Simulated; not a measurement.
**How the barrier moves along a series**

1,1-elimination: in every member these bonds form or tighten: H–O; these break or loosen: H–Si, O–Si. Only the spectator groups change.

Gas-phase electronic energies, without zero-point energy, by CCSD(T) at an estimated basis limit (MP2 extrapolated from triple and quadruple zeta, plus CCSD(T) − MP2 in triple zeta); the program, def2-TZVPP and QZVPP, frozen cores, on PBE0-D4/def2-TZVP structures. Extrapolation: Hartree–Fock as exp(−7.88 √X), correlation as X^−2.97. All energies, in kJ/mol, count from the reactant; the end structure is reached by relaxing down from the saddle. Brackets give SMILES, or, where every atom is bracketed, only which atoms are joined. Steps whose reference was doubtful or whose search ended elsewhere are left out.

| reactants | products | saddle | end structure |
| --- | --- | --- | --- |
| SiH₂OF₂ ([OH][SiH]([F])[F]) | SiF₂ + H₂O | 355.5 | 225.6 |
| SiH₄O ([OH][SiH3]) | SiH₂ + H₂O, still joined by a dative O–Si bond | 346.7 | 249.6 |
| CH₅ClOSi ([CH3][O][SiH2][Cl]) | SiHCl ([SiH][Cl]) + CH₄O ([CH3][OH]), still joined by a dative O–Si bond | 334.6 | 226.5 |
| C₂H₈OSi (C[SiH](C)O) | C₂H₆Si (C[Si]C) + H₂O, still joined by a dative O–Si bond | ? | 280.0 |

**Question.** What is the height of the saddle for C₂H₈OSi (C[SiH](C)O)? (An estimate is asked for; the value comes from the calculation.)

**Answer.** By the calculation: 354.1 kJ/mol relative to the reactant, between the members at 346.7 and 355.5.

Losses and insertions of silylenes and their heavier kin drive the gas-phase chemistry of silicon and germanium vapour deposition.

T1 diagnostic: at most 0.016. The restricted Hartree–Fock reference is unstable towards an unrestricted one at one or more of these structures.

For scale, one of the runs: CCSD(T)/def2-TZVPP, 247 basis functions, launched by `dft run in.yaml --threads 4 --pin off --events-out ev --progress --plain --max-ram 9574MiB`. The run took 120 s on 4 CPU threads of an Arm Neoverse V1 (shared host), with 5.1 GiB of host memory at its peak.
